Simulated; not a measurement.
Geometry optimisation, DFT r2SCAN, scalar-relativistic, plane waves, PAW.

The input (input.yaml):

```yaml
crystal:
  lattice:
    - [7.67918, 0.0, 0.0]
    - [3.83959, 6.650365, 0.0]
    - [0.0, 0.0, 19.128765]
  atoms:
    - { symbol: H, position: [0.16666666, 0.16666666, 0.05227729] }
    - { symbol: H, position: [0.66666664, 0.16666666, 0.05227729] }
    - { symbol: H, position: [0.16666666, 0.66666663, 0.05227729] }
    - { symbol: H, position: [0.66666664, 0.66666663, 0.05227729] }
    - { symbol: Si, position: [0.16666666, 0.16666666, 0.13069323] }
    - { symbol: Si, position: [0.66666664, 0.16666666, 0.13069323] }
    - { symbol: Si, position: [0.16666666, 0.66666663, 0.13069323] }
    - { symbol: Si, position: [0.66666664, 0.66666663, 0.13069323] }
    - { symbol: Si, position: [-0.16666666, 0.33333332, 0.17166571] }
    - { symbol: Si, position: [0.33333332, 0.33333332, 0.17166571] }
    - { symbol: Si, position: [-0.16666666, 0.83333329, 0.17166571] }
    - { symbol: Si, position: [0.33333332, 0.83333329, 0.17166571] }
    - { symbol: Si, position: [-0.16666666, 0.33333332, 0.29458316] }
    - { symbol: Si, position: [0.33333332, 0.33333332, 0.29458316] }
    - { symbol: Si, position: [-0.16666666, 0.83333329, 0.29458316] }
    - { symbol: Si, position: [0.33333332, 0.83333329, 0.29458316] }
    - { symbol: Si, position: [0.0, 0.0, 0.33555564] }
    - { symbol: Si, position: [0.49999998, 0.0, 0.33555564] }
    - { symbol: Si, position: [0.0, 0.49999997, 0.33555564] }
    - { symbol: Si, position: [0.49999998, 0.49999997, 0.33555564] }
    - { symbol: F, position: [0.49999998, 0.0, 0.4249498] }
    - { symbol: F, position: [0.0, 0.49999997, 0.4249498] }
    - { symbol: F, position: [0.49999998, 0.49999997, 0.4249498] }
    - { symbol: H, position: [0.33333332, 0.99999995, 0.40874384] }
basis:
  ecutwfc: 500.0
kpoints:
  mp_grid: { grid: [2, 2, 1] }
hamiltonian:
  xc: r2scan
  pseudopotentials: { kind: paw, paw: { folder: soft_1 } }
scf:
  occupations: { method: gaussian, width: 0.02 }
  lower_state_search: "off"
relax:
  f_tol: 0.03
  max_steps: 60
  adjacent_minimum: "off"
  constraints: [{ sites: [0, 1, 2, 3, 4, 5, 6, 7] }]
output:
  write_density: true
  write_potential: true
  elf: true
  volumetric_format: npy
```

Run as:

```bash
$ dft run input.yaml --threads 4 --pin off --max-ram 10240MiB --backend cpu --events-out ev --progress --plain --runs-dir out
```

Task: Where does it end, and by what steps?

Result: The run converged. Limits of this set-up: thin slab, slab without dipole correction, open-shell adsorbate without spin. After 14 steps the energy has fallen by 4.688 eV; H24 moved furthest, 2.55 Å. Joined: Si17–H24 (2.92 → 1.49 Å).

| step | energy less start (eV) | largest force component (eV/Å) | accepted |
| --- | --- | --- | --- |
| 0 | 0.0000 | 2.317 | yes |
| 1 | -0.6454 | 1.526 | yes |
| 2 | -1.2321 | 1.450 | yes |
| 3 | -1.7821 | 1.973 | yes |
| 4 | -2.3205 | 2.424 | yes |
| 5 | -2.8972 | 1.888 | yes |
| 6 | -3.4714 | 1.300 | yes |
| 7 | -3.8949 | 1.343 | yes |
| 8 | -4.1422 | 0.830 | yes |
| 9 | -4.3270 | 0.765 | yes |
| 10 | -4.4788 | 0.514 | yes |
| 11 | -4.5903 | 0.314 | yes |
| 12 | -4.6569 | 0.168 | yes |
| 13 | -4.6860 | 0.034 | yes |
| 14 | -4.6875 | 0.011 | yes |

```xyz
24
Lattice="7.6792 0.0000 0.0000 3.8396 6.6504 0.0000 0.0000 0.0000 19.1288" Properties=species:S:1:pos:R:3
H 1.920 1.108 1.000
H 5.759 1.108 1.000
H 3.840 4.434 1.000
H 7.679 4.434 1.000
Si 1.920 1.108 2.500
Si 5.759 1.108 2.500
Si 3.840 4.434 2.500
Si 7.679 4.434 2.500
Si 0.000 2.218 3.257
Si 3.840 2.217 3.253
Si 1.919 5.542 3.259
Si 5.760 5.542 3.256
Si 0.001 2.208 5.608
Si 3.841 2.217 5.604
Si 1.929 5.546 5.610
Si 5.753 5.546 5.606
Si 0.003 0.000 6.390
Si 3.840 -0.002 6.352
Si 1.919 3.325 6.354
Si 5.763 3.327 6.353
F 3.838 0.001 7.964
F 1.922 3.324 7.965
F 5.759 3.326 7.964
H 3.847 6.651 7.879
```

Time of the run: 6.3 min on 4 threads of Intel(R) Xeon(R) Platinum 8259CL CPU @ 2.50GHz (Skylake/Cascade Lake), with other jobs on the host, peak memory 3.6 GiB.
